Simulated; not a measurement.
Mean bond length (Å) of eight boron compounds: PBE-D3(BJ) beside PBE0-D3(BJ), computed with an electronic-structure code for isolated molecules in the bases named; differences from unrounded values. The eight are the first of their class met in an unordered collection, after screening for sound electronic states; none was chosen by its value. Each level has its own optimised geometry.

| molecule | basis | PBE0-D3(BJ) |
|---|---|---|
| B(H)2(OH)(HNMe2) (C2H10BNO), SMILES BO.CNC (of its parts, which are bonded in the computed structure), neutral, multiplicity 1 | def2-SVP | 1.220 |
| B(Cl)(Me)2(OH2) (C₂H₈BClO), SMILES CB(C)Cl.O (of its parts, which are bonded in the computed structure), neutral, multiplicity 1 | def2-SVP | 1.276 |
| C6H3B, SMILES C#CB(C#C)C#C | def2-SVP | 1.272 |
| B(All)(F)(H) (C₃H₆BF), SMILES FBCC=C | def2-SVP | 1.243 |
| B(F)(Me)(SMe) (C2H6BFS), SMILES B(C)(F)SC | def2-SVP | 1.311 |
| B(Cl)(Me)(SMe) (C2H6BClS), SMILES CSB(C)Cl | def2-SVP | 1.354 |
| C4H9B, SMILES C=CBCC | def2-SVP | 1.232 |
| B(Br)(NH2)2 (BBrH4N2), SMILES NB(N)Br | def2-SVP | 1.258 |

Problem. Estimate the PBE-D3(BJ) values and say how PBE-D3(BJ) differs from PBE0-D3(BJ) over the set. (The exact figures need the calculation; the answer reports its results.)

Solution. 
```tsv
molecule	PBE-D3(BJ)	difference
B(H)2(OH)(HNMe2) (C2H10BNO), SMILES BO.CNC (of its parts, which are bonded in the computed structure), neutral, multiplicity 1	1.230	0.010
B(Cl)(Me)2(OH2) (C₂H₈BClO), SMILES CB(C)Cl.O (of its parts, which are bonded in the computed structure), neutral, multiplicity 1	1.289	0.013
C6H3B, SMILES C#CB(C#C)C#C	1.280	0.007
B(All)(F)(H) (C₃H₆BF), SMILES FBCC=C	1.252	0.009
B(F)(Me)(SMe) (C2H6BFS), SMILES B(C)(F)SC	1.321	0.009
B(Cl)(Me)(SMe) (C2H6BClS), SMILES CSB(C)Cl	1.363	0.009
C4H9B, SMILES C=CBCC	1.240	0.008
B(Br)(NH2)2 (BBrH4N2), SMILES NB(N)Br	1.267	0.009
```
PBE-D3(BJ) lies below PBE0-D3(BJ) in 0 and above it in 8 of the eight; the mean signed difference is 0.009 and the largest 0.013 Å.
